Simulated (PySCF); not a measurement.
Ti(Cl)3(OH) (Cl₃HOTi), SMILES [OH][Ti]([Cl])([Cl])[Cl], multiplicity 1. Heavy atoms are numbered as in [Ti:1]([Cl:2])([Cl:3])([Cl:4])[OH:5]. Hydrogens are named by the atom that carries them.

Geometry: r2SCAN-D4/def2-SVP. A frequency run showed that this geometry is not a minimum. The spin state was assumed, not searched. The isomer is the one that the SMILES or the coordinates give; other isomers of the formula were not compared. One conformer was computed; it need not be the lowest.

Computed with PBE/def2-TZVP (PySCF).

ESP charges are fitted to the potential on shells at 1.4 to 2.0 van der Waals radii. Atomic charges (e), one atom of each kind:

```tsv
atom	Mulliken	meta-Löwdin	IAO	ESP fit
Ti1	1.12	1.11	(withheld)	0.31
Cl2	-0.28	-0.30	(withheld)	-0.10
O5 (OH)	-0.61	-0.58	(withheld)	-0.45
H on O5	0.34	0.38	(withheld)	0.43
```

Question: What belongs in the gaps? (The exact figures need the calculation; the answer reports its results.)

Answer: 
- Ti1, IAO: 1.13
- Cl2, IAO: -0.31
- O5 (OH), IAO: -0.59
- H on O5, IAO: 0.39
